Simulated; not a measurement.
Results at the PBE0-D4/def2-TZVP geometry: HOMO–LUMO gap (PBE/def2-TZVPP) 5.53 eV; HOMO energy (PBE/def2-TZVPP) -6.50 eV; HOMO energy (PBE0/def2-TZVPP) -7.74 eV.

Each molecule was computed in one conformer, which needn't be the lowest.

Q: Which molecule gave them?
A. `CC(=O)O[Si](F)(Cl)Cl`
B. `CO[SiH](N)Br`
C. `C#C[SiH2]C#C`
D. `CO[SiH](Cl)[GeH3]`

A: D. The others give `C#C[SiH2]C#C`: 5.63, -7.04, -8.24; `CC(=O)O[Si](F)(Cl)Cl`: 5.27, -6.96, -8.67; `CO[SiH](N)Br`: 6.42, -6.50, -7.93.

Wall times of runs on species here: PBE0-D4/def2-TZVP vibrational analysis (2 runs), 2.8 to 4.6 min each. They ran on 2 threads (processor not recorded), plus one NVIDIA H100 GPU for one of the runs. Some shared GPUs; development build.
